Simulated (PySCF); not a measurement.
Constitutional and geometric isomers with formula C2H4S2. Gas-phase values, no solvent. One relaxed conformer stands for each flexible species; it need not be the lowest. Strings in code marks are SMILES.

The numbers are results of PBE-D3(BJ)/def2-TZVP run with PySCF 2.14.0, not measurements. Delta-SCF ions had no search for a lower state. Excitations are Tamm–Dancoff values on a coarser integration grid. The basis has no diffuse functions, so Rydberg states are missing or too high.

```json
[
 {"species": "`S=CCS` (S–C–C–S torsion 113°, C–C–S–H torsion 76°)", "LUMO (eV)": "-3.34", "vertical ionisation energy (Delta-SCF) (eV)": "?", "S1–T1 gap (TDA) (eV)": "?", "S1 excitation (TDA) (eV)": "?"},
 {"species": "`CC(=S)S` (S–C–S–H torsion 0°)", "LUMO (eV)": "-2.92", "vertical ionisation energy (Delta-SCF) (eV)": "?", "S1–T1 gap (TDA) (eV)": "0.44", "S1 excitation (TDA) (eV)": "2.61"},
 {"species": "`C=C(S)S` (S–C–S–H torsion 0°, S–C–S–H torsion 180°)", "LUMO (eV)": "-1.50", "vertical ionisation energy (Delta-SCF) (eV)": "8.23", "S1–T1 gap (TDA) (eV)": "0.34", "S1 excitation (TDA) (eV)": "3.93"},
 {"species": "`S1CSC1`", "LUMO (eV)": "-2.10", "vertical ionisation energy (Delta-SCF) (eV)": "?", "S1–T1 gap (TDA) (eV)": "?", "S1 excitation (TDA) (eV)": "3.34"},
 {"species": "`S/C=C/S` (H–S–C–C torsion 180°, C–C–S–H torsion 0°)", "LUMO (eV)": "-1.05", "vertical ionisation energy (Delta-SCF) (eV)": "7.70", "S1–T1 gap (TDA) (eV)": "0.75", "S1 excitation (TDA) (eV)": "4.01"},
 {"species": "`C(/S)=C/S` (H–S–C–C torsion 180°, C–C–S–H torsion -180°)", "LUMO (eV)": "-1.31", "vertical ionisation energy (Delta-SCF) (eV)": "7.80", "S1–T1 gap (TDA) (eV)": "0.25", "S1 excitation (TDA) (eV)": "3.71"}
]
```

**Question.** Some entries are withheld; supply them.

**Answer.** 
- `S=CCS` (S–C–C–S torsion 113°, C–C–S–H torsion 76°), vertical ionisation energy (Delta-SCF) (eV): 8.41
- `S=CCS` (S–C–C–S torsion 113°, C–C–S–H torsion 76°), S1–T1 gap (TDA) (eV): 0.54
- `S=CCS` (S–C–C–S torsion 113°, C–C–S–H torsion 76°), S1 excitation (TDA) (eV): 2.29
- `CC(=S)S` (S–C–S–H torsion 0°), vertical ionisation energy (Delta-SCF) (eV): 8.55
- `S1CSC1`, vertical ionisation energy (Delta-SCF) (eV): 8.35
- `S1CSC1`, S1–T1 gap (TDA) (eV): 0.30
